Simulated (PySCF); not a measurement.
Removal energies of Ac⁶¹⁺ from EOM-IP-GCCSD

Reference: closed-shell Ac⁶¹⁺, [Ar] 3d10; one electron is removed. Calculated with PySCF 2.14, two-component X2C-1e with screened spin-orbit coupling, an even-tempered Gaussian basis (17 s from 6.8 bohr⁻², ratio 2.6; 15 p from 8.8 bohr⁻², ratio 2.6; 10 d from 8.8 bohr⁻², ratio 2.6; 5 f from 9 bohr⁻², ratio 2.8); frozen [Ar]; the 96 highest virtual spinors dropped; of the others 70 kept and the rest restored at second order. No Breit or QED terms. Binding energies in eV.

| level | Koopmans | second order | EOM-CCSD |
| --- | --- | --- | --- |
| 3d3/2 | 6940.7 | 6940.0 | 6940.1 |
| 3d5/2 | 6775.2 | 6774.7 | 6774.8 |

For comparison, the ionisation energy of Ac⁶¹⁺ is 6767 ± 12 eV (theoretical estimate listed by NIST; NIST Atomic Spectra Database, ionization energies).
